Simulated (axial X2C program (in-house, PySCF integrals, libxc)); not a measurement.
Values are calculated unless marked as measured or tabulated.
**SPaS: input and output of an open-shell CI run**

Program: an axial X2C code built on PySCF integrals.

Input and command:
```json
{"zs": [16, 91, 16], "q": 0, "bas": ["dyall-v3z", "dyall-v3z", "dyall-v3z"], "r0": 2.15, "metal": 1, "shells": [[3, [2, 3], 1], [3, [1], 0]], "fix": 0, "emax": 3.5, "nroots": 6}
```
```bash
python soci.py task.json out
```

Keys: zs atomic numbers; q charge; bas basis sets; r0 starting distance in Å; metal index of the metal atom; shells open shells as [l, |m| values, electrons]; fix electron count of the first shell held; emax energy window in eV; nroots roots for each Ω.

Output at S–Pa–S held linear, both bonds 2.449 Å:

```
average of configuration f(δφ)1 f(π)0
basis functions 312  fitting functions 1507
iter      average energy  largest gradient
   1     -28026.780953939   2.07e+01
   2     -28027.668250893   1.97e+01
   3     -28028.487349291   1.83e+01
   4     -28029.678785673   1.40e+01
   5     -28031.249758959   3.53e+00
   6     -28031.431949117   2.20e-01
   7     -28031.473913038   4.77e-01
   8     -28031.503652896   1.01e-01
   9     -28031.508118874   2.46e-02
  10     -28031.510821457   1.24e-01
  11     -28031.511443389   6.76e-02
  12     -28031.511633821   6.12e-03
  13     -28031.511673955   1.43e-02
  14     -28031.511681904   5.33e-03
  15     -28031.511684029   9.16e-04
  16     -28031.511684427   1.08e-03
  17     -28031.511684516   2.44e-04
  18     -28031.511684534   1.13e-04
  19     -28031.511684536   7.31e-05
  20     -28031.511684537   7.90e-06
converged
CI levels
2*Omega        energy/Eh    cm-1   g(par)  dipole/D  leading shell counts
    5    -28031.52841297        0   4.131    0.000  {'1 0': 1.0}
    3    -28031.51476693     2995   2.146    0.000  {'1 0': 1.0}
    7    -28031.50727314     4640   8.002    0.000  {'1 0': 1.0}
    5    -28031.49628511     7051   5.869    0.000  {'1 0': 1.0}
```

Dipoles in the output refer to the first atom as origin.

There is no dynamic correlation: spin–orbit spacings and, for f shells, spacings inside one term are the most reliable numbers, splittings between terms come out too wide, and energies between configurations are not reliable, so the lowest level need not be the ground state of the molecule. At most 6 roots were kept for each Ω > 0 (twice that for Ω = 0) within 3.5 eV of the lowest, so higher up levels can be missing between those listed; levels with Ω > 0 are doubly degenerate and listed once, Ω = 0 levels singly. States that fill the shells left empty in the average are placed too high. The molecule was held linear; bending was not examined.

Run time: the calculation behind this (3 atoms in its input) took 7.6 s on one thread of Intel Xeon Platinum 8375C (Ice Lake). The host was shared with other jobs.
